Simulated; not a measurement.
Results of a calculation; reference values are marked as such.
The mean radii <r> (bohr) of the occupied orbitals of an atom or ion are listed with their occupations. Level of theory: Dirac Kohn-Sham, LDA (Slater exchange, Perdew-Wang correlation), spin-unpolarised, spherical densities, finite nucleus; Fermi nuclear charge, rms radius of each element as measured or else 0.836 A^(1/3) + 0.57 fm (a radial shooting solver on a logarithmic mesh with Libxc functionals).

| orbital | occ. | <r> |
|---|---|---|
| 1s1/2 | 2 | 0.01506 |
| 2s1/2 | 2 | 0.06257 |
| 2p1/2 | 2 | 0.05104 |
| 2p3/2 | 4 | 0.06046 |
| 3s1/2 | 2 | 0.1627 |
| 3p1/2 | 2 | 0.1533 |
| 3p3/2 | 4 | 0.1704 |
| 3d3/2 | 4 | 0.1475 |
| 3d5/2 | 6 | 0.1527 |
| 4s1/2 | 2 | 0.3568 |
| 4p1/2 | 2 | 0.3564 |
| 4p3/2 | 4 | 0.3919 |
| 4d3/2 | 4 | 0.3926 |
| 4d5/2 | 6 | 0.4036 |
| 4f5/2 | 6 | 0.4044 |
| 4f7/2 | 8 | 0.4102 |
| 5s1/2 | 2 | 0.7691 |
| 5p1/2 | 2 | 0.8105 |
| 5p3/2 | 4 | 0.8952 |
| 5d3/2 | 4 | 1.055 |
| 5d5/2 | 6 | 1.090 |
| 6s1/2 | 2 | 1.811 |
| 6p1/2 | 2 | 2.078 |
| 6p3/2 | 2 | 2.323 |

Name the element and its charge. Open shells, if any, fill j = l - 1/2 first.

Answer. Z = 86, radon, charge +2: Rn2+ in [Hg] 6p4. The 1s radius gives Z: for a bare nucleus <r> = (2 gamma + 1)/(2Z) with gamma = sqrt(1 - (Z/c)^2), 0.01487 bohr for Z = 86, and screening makes it slightly larger (0.01506 here). The occupations add up to 84, and the charge is Z minus that.

The run behind this took 0.29 s (wall time) on one thread (processor not recorded).
